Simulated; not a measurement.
PBE against B3LYP (VWN5) for TaF5, multiplicity 1. Each level is taken at its own relaxed geometries (where no basis is named, def2-TZVP with def2 ECPs; DFT functionals carry a dispersion term only where D3 is named).

The structure compared is the lowest at B3LYP (VWN5) among those that both levels reach and that pass the checks made (modes over 15 cm⁻¹, clear bonding, no singlet with degenerate open orbitals and, where defined, T1 under 0.022 for singlets or 0.03 for open shells and <S²> within 0.1 of the pure value). Its geometry at B3LYP (VWN5):

```xyz
6

Ta     0.0000     0.0000     0.0001
F      0.0000     0.0000     1.8585
F      1.6091     0.0000    -0.9297
F      0.0000     1.8872     0.0004
F     -1.6091     0.0000    -0.9297
F      0.0000    -1.8872     0.0004
```
Charge 0, spin multiplicity 1.

| quantity | PBE | B3LYP (VWN5) | PBE − B3LYP (VWN5) |
|---|---|---|---|
| C4v saddle (square pyramidal; mode on F atoms) above the D3h minimum (kcal/mol) | 1.9 | 2.1 | -0.1 |
| mean F–Ta bond (Å) | 1.877 | 1.870 | +0.007 |
| highest mode (cm⁻¹) | 703 | 725 | -22 |
| harmonic zero-point energy (kcal/mol) | 6.72 | 6.90 | -0.18 |

Energy differences are electronic, without zero-point terms. The ab initio and DFT runs are restricted. Only some starts were tried; other isomers or loose complexes may lie lower. Modes are matched by rank, not by symmetry. 

B3LYP (VWN5) is itself an approximate functional, so these are differences between two approximations. Differences are taken before rounding.
Like structures have the same bonds, angles within 12° and torsions within 30°; open shells and d-metal species must also agree within 0.045 Å and 12 % in the top mode, and such a diatomic may not be both longer by over 0.015 Å and stiffer by over 3 % at one level, to screen out the grossest mismatches of electronic state.
Spin–orbit coupling is left out, which matters for heavy atoms.
Bonds are judged by distance (1.2 times the sum of covalent radii, 1.32 for bridging hydrogen, 1.5 where pieces are held stiffly; atoms across a flat four-ring of two O, N, S or halogen bridges, and doubly bridged s-block atoms, are not joined).
